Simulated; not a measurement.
**Energy profile**

The step: CH₆AlOSi ([CH3][Al][O][SiH3]) + H₂O + H₂O → CH₄AlO ([CH3][Al][OH]) + SiH₄O ([OH][SiH3]) + H₂O (still joined by a long Al–O bond); bonds formed: O2–H7, H5–O8; dative contacts that become bonds: Al1–O6; bonds broken: H5–O6, H7–O8; bonds weakened to dative contacts: Al1–O2 (atoms numbered as in the saddle structure below).

Al1  (0.155, 1.278, 0.261)
O2  (0.675, -0.414, -0.352)
Si3  (0.477, -1.110, -1.840)
C4  (-1.634, 1.622, -0.496)
H5  (0.660, -0.482, 2.105)
O6  (0.103, 0.716, 2.008)
H7  (0.958, -1.094, 0.646)
O8  (1.066, -1.453, 1.753)
H9  (-0.879, -1.700, -1.973)
H10  (1.493, -2.184, -1.987)
H11  (0.676, -0.078, -2.887)
H12  (-1.603, 1.726, -1.585)
H13  (-2.068, 2.545, -0.100)
H14  (-2.318, 0.800, -0.253)
H15  (0.245, 1.354, 2.708)
H16  (1.994, -1.526, 1.993)
(Å)

Electronic energies by CCSD(T) at an estimated basis limit (MP2 extrapolated from triple and quadruple zeta, plus CCSD(T) − MP2 in triple zeta), on PBE0-D4/def2-TZVP structures; CH₁₀AlO₃Si, doublet; no counterpoise correction; spin–orbit coupling, which lowers free halogen atoms and radicals such as OH and SH, is left out. Program: an electronic-structure code. Basis: def2-TZVPP and def2-QZVPP. Cores are frozen in the correlated methods; orbitals are unrestricted. Extrapolation: Hartree–Fock as exp(−7.88 √X), correlation as X^−2.97.

Task: Give the profile in eV, counted from the separated reactants. (An estimate is asked for; the value comes from the calculation.)

Result: Computed:
| point | eV |
| --- | --- |
| separated: CH₆AlOSi (linked as [CH3][Al][O][SiH3]; Al1, O2, Si3, C4, H9, H10, H11, H12, H13, H14; doublet) + H₂O (H5, O6, H15; singlet) + H₂O (H7, O8, H16; singlet) | 0.000 |
| start structure | -1.312 |
| saddle | -0.925 |
| end structure | -1.129 |
| separated: CH₄AlO (linked as [CH3][Al][OH]; Al1, C4, O6, H12, H13, H14, H15; doublet) + SiH₄O (linked as [OH][SiH3]; O2, Si3, H7, H9, H10, H11; singlet) + H₂O (H5, O8, H16; singlet) | 0.273 |
The saddle lies below the separated reactants: the barrier is submerged.

No T1 diagnostic of these runs exceeds 0.015. ⟨S²⟩ of the unrestricted Hartree–Fock references: 0.75 to 0.76 (a pure state has 0.75).

For scale, one of the runs: CCSD(T)/def2-TZVPP, 348 basis functions, launched by `dft run in.yaml --threads 4 --pin off --events-out ev --progress --plain --max-ram 66560MiB --backend cuda --devices 0, --max-vram 37GiB`. Time: 30 s of wall clock on 4 CPU threads of an AMD EPYC 7R13 and a share of one NVIDIA H100; the host was shared. Peak host memory: 0.88 GiB.
